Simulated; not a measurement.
Input (B3LYP-D3(BJ)/def2-TZVP):

Input:
```yaml
crystal:
  periodic: [false, false, false]
  atoms:
    - {symbol: As, position_ang: [0.00558164, 0.02175037, 0.67270788]}
    - {symbol: H, position_ang: [-0.73806061, -0.94239596, -0.19627661]}
    - {symbol: H, position_ang: [-0.46189078, 1.14135137, -0.20231564]}
    - {symbol: H, position_ang: [1.20435128, -0.13964097, -0.20736065]}
basis:
  gaussian:
    orbitals: def2-TZVP
hamiltonian:
  xc: b3lyp
  dispersion: d3bj
relax: {f_tol: 0.002, max_steps: 150}
```

End of the output:

```
the calculation of the forces begins
reference -60891.20273927 eV, -2237.7104271286 hartree; 18, 18 occupied and 48, 48 virtual orbitals, 548 factors
relax step   4: F+E_penalty+E_count = -60891.27301260 eV  Δ(F+E_penalty+E_count) = -3.769e-5 eV  max|allowed force component| = 7.263e-4 eV/Å  Δτ_max = 0.0010 Å  (28 SCF iters, accepted)
integrals: 0.01 GiB planned
548 factors; their error is unknown
mean field: 0.15 GiB planned
mean field -60891.20254025 eV, -2237.7104198147 hartree, gradient 7.1e-6 eV, S^2 0.000000; 1 other end points of the search recorded, 0 dependent functions left out
the calculation of the forces begins
reference -60891.20273927 eV, -2237.7104271286 hartree; 18, 18 occupied and 48, 48 virtual orbitals, 548 factors
Total energy: -60891.27321162 eV, -2237.7130169395 hartree
Atom 0 at     0.005526     0.021711     0.653472 Å, force    -0.000003    -0.000003    -0.000726 eV/Å
Atom 1 at    -0.770691    -0.984751    -0.189625 Å, force    -0.000003    -0.000004     0.000243 eV/Å
Atom 2 at    -0.482387     1.190797    -0.195923 Å, force    -0.000003     0.000008     0.000241 eV/Å
Atom 3 at     1.257533    -0.146692    -0.201169 Å, force     0.000010    -0.000001     0.000242 eV/Å
Dipole moment:    -0.000222    -0.000106    -0.046559 e Å
```
